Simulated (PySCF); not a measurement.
C₃H₉BO.
Geometry (PBE0-D3(BJ)/def2-SVP, Å), atoms numbered from 1 in this order:
```xyz
14
C3H9BO angstrom
B      2.5265   -0.2366   -0.0149
C      1.1863    0.4847    0.3000
C     -0.0990   -0.1927   -0.1143
O     -1.1884    0.5976    0.2631
C     -2.4186    0.0423   -0.0742
H      2.5677   -1.3149   -0.5688
H      3.5719    0.2848    0.3015
H      1.2383    1.5021   -0.1367
H      1.1710    0.6899    1.3898
H     -0.1690   -1.1987    0.3526
H     -0.1054   -0.3633   -1.2125
H     -3.2076    0.7305    0.2608
H     -2.5243   -0.1058   -1.1682
H     -2.5807   -0.9404    0.4138
```

Method used: PBE0-D3(BJ)/def2-SVP geometry optimisation, gas phase in PySCF.

Take the most abundant isotopes and a rigid rotor. The values belong to one conformer with, in the numbering `[BH2:1][CH2:2][CH2:3][O:4][CH3:5]`, H–B1–C2–C3 0° and 180°, B1–C2–C3–O4 179°, C2–C3–O4–C5 180°.

(1) What are A, B and C (MHz)?

(2) What kind of rotor is it?

(3) Is it planar, by Δ = Ic − Ia − Ib?

(4) Give the other two planar moments, Paa and Pbb, and the rms extents of the mass along the axes.

(5) Which types of transition are allowed, and where do some lines up to J = 2 fall?

Answers

(1) Ia = 22.88, Ib = 230.58, Ic = 244.03 u·Å²; 505379 MHz·u·Å²/I gives A = 22085, B = 2192, C = 2071 MHz.

(2) A near-prolate asymmetric top. Ray's parameter κ = (2B − A − C)/(A − C) = -0.988; −1 is the prolate and +1 the oblate limit.

(3) Not planar: Δ = Ic − Ia − Ib = -9.42 u·Å². For a rigid frame Δ = −2 Σ m c², so Σ m c² = 4.71 u·Å² lies off the ab plane, practically all of it from hydrogen. The atom farthest from that plane is 0.90 Å away.

(4) Paa = Σ m a² = (Ib + Ic − Ia)/2 = 225.86 and Pbb = Σ m b² = (Ia + Ic − Ib)/2 = 18.17 u·Å². With the mass M = 72.07 u, the rms extents √(P/M) along a, b and c are 1.77, 0.50, 0.26 Å.

(5) The dipole components are |μa| = 0.61 D, |μb| = 0.67 D, |μc| = 0.00 D; the mirror of this Cs structure is the ab plane, so μc vanishes by symmetry and there are no c-type lines. The squared components, which scale the intensities, stand as 0.84 : 1.00 (a : b). Some lines, for components of 0.1 D or more:

```
type  branch         J(Ka,Kc)    MHz  lower level (cm⁻¹)
   a       Q  2(1,1) ← 2(1,2)    363               1.086
   a       R  1(0,1) ← 0(0,0)   4263               0.000
   a       R  2(1,2) ← 1(1,1)   8405               0.806
   a       R  2(0,2) ← 1(0,1)   8525               0.142
   a       R  2(1,1) ← 1(1,0)   8646               0.810
   b       Q  1(1,0) ← 1(0,1)  20014               0.142
   b       Q  2(1,1) ← 2(0,2)  20135               0.427
   b       R  1(1,1) ← 0(0,0)  24156               0.000
   b       R  2(1,2) ← 1(0,1)  28297               0.142
   b       Q  2(2,0) ← 2(1,1)  59679               1.098
   b       Q  2(2,1) ← 2(1,2)  60041               1.086
   b       R  2(2,1) ← 1(1,0)  68325               0.810
   b       R  2(2,0) ← 1(1,1)  68446               0.806
```

Stationary, but not proved a minimum. No vibrational averaging or centrifugal distortion is included, and the geometry carries the error of its method. A rigid rotor knows nothing of internal rotation, which can split or shift real lines. Quadrupole hyperfine structure (11B) is left out.

The PBE0-D3(BJ)/def2-SVP geometry optimisation behind this (14 atoms in its input) took 23 s of wall time on one thread of Arm Neoverse V2, with a peak memory of 0.51 GiB. The host was shared with other jobs, which can slow a run.
